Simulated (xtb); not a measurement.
Input for xtb:
```
$ xtb coord --gfn 2 --json

# file coord
$coord
      2.4235617551      -2.0190518374      -0.2111302182  f
     -0.0000000000      -0.0000000000      -0.0000000000  ge
      1.0968263713       2.9650523637       0.0153048730  f
     -1.9232142825      -0.3994040477      -2.4772002516  f
     -1.5971738438      -0.5465964974       2.6730255968  f
$end
```

Question: Give the total energy at the level GFN2-xTB run with xtb 6.7.1.

Answer: -20.995797 Ha

Question: What is the computed partial charges in atom order (GFN2-xTB)?

Answer: F1 -0.14, Ge2 0.57, F3 -0.14, F4 -0.14, F5 -0.14

Question: Estimate the HOMO-LUMO gap that GFN2-xTB returns for this input.

Answer: 8.83 eV

Question: What dipole moment does GFN2-xTB give?

Answer: 0.00 D
